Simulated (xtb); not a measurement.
Input for xtb:
```
$ xtb mol.xyz --gfn 2 --chrg -1 --opt vtight --json

# file mol.xyz
2

C      0.03218942    -0.00421067    -0.58758608
N     -0.03012750     0.01322966     0.61155084
```

Task: What does this run give for the total energy at the end of the optimisation, HOMO-LUMO gap?

Result: 
```
Property                                          Value
-------------------------------------------  ----------
total energy at the end of the optimisation  -5.1136 Eh
HOMO-LUMO gap                                   4.43 eV
```
